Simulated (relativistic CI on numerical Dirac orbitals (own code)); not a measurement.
**Electric-dipole transitions in Sg LXXXII**

Computed by Dirac-Coulomb-Breit CI, orbitals from a KLI potential per configuration, a model potential for QED, unscaled Slater integrals (own radial code, finite nucleus).

Configurations in the expansion (outside the closed core [Ne]): 3s²3p⁶3d⁷, 3s²3p⁵3d⁸, 3s²3p⁴3d⁹, 3s3p⁶3d⁸, 3p⁶3d⁹, 3s3p⁵3d⁹, 3s²3p⁶3d⁶4s, 3s²3p⁶3d⁶4p, 3s²3p⁴3d⁸4s, 3s²3p⁶3d⁶4d, 3s²3p⁵3d⁷4s, 3s²3p⁶3d⁶4f, 3s²3p⁴3d⁸4p, 3s²3p⁶3d⁵4s², 3s²3p⁵3d⁷4p, 3s²3p⁶3d⁶5s. Levels of other configurations are missing.

```
λ vac (Å)                   Lower                      Upper   A (s⁻¹)  E lower (10³ cm⁻¹)  E upper (10³ cm⁻¹)
   2.6165     3s²3p⁶3d⁷ ⁴F9/2 [1]  3s²3p⁵3d⁷4s ⁴G°11/2 [199]  1.56e+14                 0.0             38218.5
   2.8250     3s²3p⁶3d⁷ ⁴F9/2 [1]  3s²3p⁶3d⁶4p ²H°11/2 [149]  6.40e+13                 0.0             35397.8
   2.8260     3s²3p⁶3d⁷ ⁴F9/2 [1]   3s²3p⁶3d⁶4p ⁴F°9/2 [148]  5.73e+13                 0.0             35385.9
   2.8308     3s²3p⁶3d⁷ ⁴F9/2 [1]   3s²3p⁶3d⁶4p ⁴D°7/2 [142]  4.85e+13                 0.0             35325.8
   4.6693    3s²3p⁶3d⁷ ²H9/2 [15]      3s²3p⁵3d⁸ ²F°7/2 [72]  8.42e+13              6190.6             27607.2
   4.6913    3s²3p⁶3d⁷ ²G7/2 [16]      3s²3p⁵3d⁸ ²D°5/2 [71]  7.45e+13              6224.5             27540.7
   4.6946   3s²3p⁵3d⁸ ²G°9/2 [40]      3s²3p⁴3d⁹ ²F7/2 [103]  1.06e+14             11124.2             32425.2
   4.7007     3s²3p⁶3d⁷ ⁴F9/2 [5]      3s²3p⁵3d⁸ ²G°9/2 [61]  3.79e+13              3072.0             24345.4
   4.7104     3s²3p⁶3d⁷ ⁴F7/2 [4]      3s²3p⁵3d⁸ ⁴D°7/2 [60]  3.55e+13              3008.1             24237.9
   4.7113  3s²3p⁵3d⁸ ²H°11/2 [33]       3s²3p⁴3d⁹ ²G9/2 [95]  1.25e+14             10854.2             32079.6
   4.7225    3s²3p⁶3d⁷ ²H11/2 [7]      3s²3p⁵3d⁸ ²G°9/2 [61]  8.61e+13              3170.2             24345.4
   4.7246     3s²3p⁶3d⁷ ⁴F9/2 [5]      3s²3p⁵3d⁸ ⁴D°7/2 [60]  3.52e+13              3072.0             24237.9
   4.7264    3s²3p⁶3d⁷ ²F7/2 [10]      3s²3p⁵3d⁸ ²F°5/2 [63]  6.97e+13              3291.6             24449.5
   4.7486     3s²3p⁶3d⁷ ⁴P5/2 [8]      3s²3p⁵3d⁸ ⁴D°7/2 [60]  4.30e+13              3178.9             24237.9
   4.7579    3s²3p⁶3d⁷ ²H9/2 [15]      3s²3p⁵3d⁸ ²H°9/2 [69]  5.10e+13              6190.6             27208.3
   4.9677    3s²3p⁴3d⁹ ⁴F9/2 [50]      3s3p⁵3d⁹ ²F°7/2 [159]  1.04e+14             15519.5             35649.5
   4.9915   3s²3p⁵3d⁸ ²F°7/2 [21]        3s3p⁶3d⁸ ²D5/2 [74]  7.22e+13              7694.6             27728.7
   4.9946  3s²3p⁵3d⁸ ⁴G°11/2 [19]        3s3p⁶3d⁸ ⁴F9/2 [70]  9.16e+13              7517.8             27539.5
   5.0062   3s²3p⁵3d⁸ ⁴G°9/2 [29]        3s3p⁶3d⁸ ⁴F7/2 [81]  7.75e+13             10615.5             30590.9
   5.0235  3s²3p⁵3d⁸ ²H°11/2 [33]        3s3p⁶3d⁸ ²G9/2 [84]  5.56e+13             10854.2             30760.5
   5.0547   3s²3p⁵3d⁸ ⁴F°9/2 [22]        3s3p⁶3d⁸ ⁴F9/2 [70]  4.21e+13              7755.9             27539.5
   12.340     3s²3p⁶3d⁷ ⁴F9/2 [1]      3s²3p⁵3d⁸ ²F°7/2 [24]  1.03e+13                 0.0              8103.9
   12.428     3s²3p⁶3d⁷ ⁴F7/2 [4]      3s²3p⁵3d⁸ ²D°5/2 [37]  5.06e+12              3008.1             11054.2
   12.481     3s²3p⁶3d⁷ ⁴F9/2 [5]      3s²3p⁵3d⁸ ²G°7/2 [38]  8.23e+12              3072.0             11084.5
   12.533     3s²3p⁶3d⁷ ²D5/2 [3]      3s²3p⁵3d⁸ ²P°3/2 [27]  7.64e+12               288.8              8267.9
   12.572    3s²3p⁶3d⁷ ²H11/2 [7]      3s²3p⁵3d⁸ ²G°9/2 [40]  8.30e+12              3170.2             11124.2
   12.585   3s²3p⁵3d⁸ ²F°7/2 [24]       3s²3p⁴3d⁹ ²D5/2 [54]  1.31e+13              8103.9             16049.7
   12.589     3s²3p⁶3d⁷ ⁴P5/2 [8]      3s²3p⁵3d⁸ ⁴S°3/2 [39]  8.21e+12              3178.9             11122.2
   12.734     3s²3p⁶3d⁷ ²D5/2 [3]      3s²3p⁵3d⁸ ²D°5/2 [26]  5.24e+12               288.8              8141.8
   12.893     3s²3p⁶3d⁷ ⁴F9/2 [1]      3s²3p⁵3d⁸ ⁴F°9/2 [22]  5.17e+12                 0.0              7755.9
```

Terms are leading LS components. Brackets give the number of a level in order of energy, since labels repeat. The list gives strong lines, with weight on those to low levels, without lines whose two gauges differ by over a factor of 2.5, among the lowest 200 of 2739 levels, so that lines to higher ones, which can be the strongest, are missing. Levels whose partners in the same complex of configurations lie outside the list can be far off, and so can their lines. Rates are taken at the computed energies, electric ones in the length gauge.

At this charge energies of transitions that change n are usually good to better than 1 %, and those within a shell (Δn = 0) to a few per cent.

LS names give the leading component of a level, which can be under half, so a name can repeat, a term be missing and a line seem to break the LS rules.

Run time: the run behind this took 3.1 s of wall time on one thread (processor not recorded).
